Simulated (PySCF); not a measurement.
trans-dichloroethylene (C$_{2}$H$_{2}$Cl$_{2}$), singlet, at a GFN2-xTB geometry. Base run: B3LYP/6-31G in PySCF.

The PySCF input:
```python
from pyscf import gto, scf, dft, solvent

mol = gto.Mole()
mol.atom = '''
    Cl    2.106123    0.343046    0.031921
    C     0.549177   -0.369454   -0.001528
    C    -0.549177    0.369454    0.001528
    Cl   -2.106123   -0.343046   -0.031921
    H     0.546211   -1.447747   -0.024711
    H    -0.546211    1.447747    0.024711
'''
mol.basis = '6-31g'
mol.charge = 0
mol.spin = 0
mol.verbose = 4
mol.build()

mf = dft.RKS(mol)
mf.xc = 'b3lyp'
mf.kernel()
```

Variants of this job, named by their change:

```
change                                                ΔE vs base (kJ/mol)  HOMO-LUMO gap (eV)
----------------------------------------------------  -------------------  ------------------
base                                                                 0.00                6.61
model = IEF-PCM; solvent = water; vdw_scale = 1.1                  -15.01                6.74
model = COSMO; solvent = water                                     -10.74                6.71
model = IEF-PCM; solvent = tetrahydrofuran                     (withheld)                6.69
model = IEF-PCM; solvent = water; lebedev_order = 41               -10.81                6.71
model = C-PCM; solvent = water                                     -10.82                6.71
model = IEF-PCM; solvent = water; vdw_scale = 1.0                  -21.53                6.78
model = IEF-PCM; solvent = water; r_probe = 0.5                     -3.81                6.65
model = IEF-PCM; solvent = n-hexane                                 -3.91                6.65
model = IEF-PCM; solvent = acetonitrile                        (withheld)                6.71
model = ddCOSMO; solvent = water                                    -7.24                6.69
model = IEF-PCM; solvent = dichloromethane                     (withheld)          (withheld)
```

### Question
What belongs in the gaps?

### Answer

- model = IEF-PCM; solvent = tetrahydrofuran, ΔE vs base (kJ/mol): -8.79
- model = IEF-PCM; solvent = acetonitrile, ΔE vs base (kJ/mol): -10.49
- model = IEF-PCM; solvent = dichloromethane, ΔE vs base (kJ/mol): -9.13
- model = IEF-PCM; solvent = dichloromethane, HOMO-LUMO gap (eV): 6.70

The base is the gas phase, so ΔE is the electrostatic part of solvation at a fixed geometry, without cavity and dispersion terms.
